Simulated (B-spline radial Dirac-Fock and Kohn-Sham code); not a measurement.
Energy-loss ionisation edge M4 (3d3/2) of Og

System: the Og atom, configuration [Rn] 5f14 6d10 7s2 7p6 (predicted ground configuration). These are calculated numbers from a radial finite-basis atomic code; the model is the first Born approximation with generalised oscillator strengths from a Dirac-Hartree-Slater potential (longitudinal and transverse terms; continuum final states only, so no white lines or fine structure). The edge is taken at 7737.1 eV (orbital energy of the model).

Generalised oscillator strength df/dE of the whole subshell in 10⁻³ per eV, against momentum transfer:

```
q (1/a₀)  6 eV above  125 eV above  200 eV above  300 eV above
  0.0400       0.856         0.650         0.635         0.614
  0.0695       0.856         0.650         0.635         0.614
   0.121       0.856         0.650         0.635         0.614
   0.210       0.856         0.650         0.635         0.614
   0.365       0.856         0.650         0.635         0.614
   0.634       0.855         0.650         0.635         0.614
    1.10       0.854         0.650         0.635         0.615
    1.91       0.850         0.649         0.634         0.614
    3.33       0.836         0.647         0.632         0.613
    5.78       0.794         0.632         0.620         0.604
    10.0       0.666         0.557         0.550         0.543
    17.5       0.354         0.312         0.312         0.313
    30.3      0.0587        0.0556        0.0561        0.0570
```

As q goes to zero the values tend to the optical oscillator strength. At 300 eV above the edge the largest value on this grid is at q = 1.10 per a₀; a free electron at rest would take up the loss of 8037 eV at q = 24.3 per a₀, where the Bethe ridge forms once the loss is well above the edge energy.
